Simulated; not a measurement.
Reactions of C$_{2}$H$_{7}$GaTe (`[CH3][Ga]([CH3])[TeH]`).

Isolated molecules relaxed with PBE0-D4/def2-TZVP; ΔE leaves out vibrations. CBS: MP2 limit from def2 TZ/QZ plus the TZ coupled-cluster correction, frozen cores. This one scheme is used for every species. def2 core potentials past Kr. For Ga, Te outer-core shells are correlated without core-valence functions, which leaves a few kJ/mol of doubt a bond. Scalar relativity is left out up to krypton. One conformer a species, not always the lowest. Close contacts that the SMILES don't draw, and that count in the energies: Te···Al 2.86 Å in `[CH3][AlH][CH2][TeH]`.

| reaction | CCSD/CBS(def2) (kJ/mol) |
| --- | --- |
| `[CH3][Ga]([CH3])[TeH]` + `[CH3][AlH][CH3]` → `[CH3][AlH][CH2][TeH]` + `[CH3][GaH][CH3]` | 141 |
| `[CH3][Ga]([CH3])[TeH]` + `CN(C)N[SiH3]` → `CN(C)[NH][Ga]([CH3])[CH3]` + `[SiH3][TeH]` | 45 |
| `[CH3][Ga]([CH3])[TeH]` + `FB1N[SiH2]1` → `[TeH]B1N[SiH2]1` + `[CH3][Ga]([CH3])[F]` | 77 |
| `[CH3][Ga]([CH3])[TeH]` + `C#CCC#N` → `C#CC[TeH]` + `[CH3][Ga]([CH3])[C]#N` | 73 |
| `[CH3][Ga]([CH3])[TeH]` + `COCF` → `COC(F)[TeH]` + `[CH3][GaH][CH3]` | 187 |
| `[CH3][Ga]([CH3])[TeH]` + `B1CS1` → `[TeH]B1CS1` + `[CH3][GaH][CH3]` | 73 |
| `[CH3][Ga]([CH3])[TeH]` + `O=CBO[SiH3]` → `[CH3][Ga]([CH3])[O][SiH3]` + `O=CB[TeH]` | 100 |
| `[CH3][Ga]([CH3])[TeH]` + `C[SiH](O)F` → `C[Si](O)(F)[TeH]` + `[CH3][GaH][CH3]` | 71 |
| `[CH3][Ga]([CH3])[TeH]` + `O=CC=O` → `O=C[TeH]` + `[CH3][Ga]([CH3])[CH]=O` | 156 |
| `[CH3][Ga]([CH3])[TeH]` + `C[SiH3]` → `C[SiH2][TeH]` + `[CH3][GaH][CH3]` | 69 |

Problem. Give the CCSD(T)/CBS values in the same order. (Estimate.)

Solution. The program gave: 137, 43, 74, 72, 185, 71, 97, 71, 151, 70 kJ/mol.

Largest T1 diagnostic: 0.017, for `O=CB[TeH]`.

Wall times of runs on species here (5 to 20 atoms): PBE0-D4/def2-TZVP relaxation (27 runs), 2.5 s to 5.3 min each on 2 to 4 threads, plus one NVIDIA H100 GPU for 3 of the runs; PBE0-D4/def2-TZVP vibrational analysis (23 runs), 13 s to 3.4 min each on 2 to 4 threads, plus one NVIDIA H100 GPU for 2 of the runs. They ran on various AMD EPYC, Arm Neoverse and Intel Xeon processors (where recorded). Some hosts and some GPUs were shared with other jobs. The program was a development build.
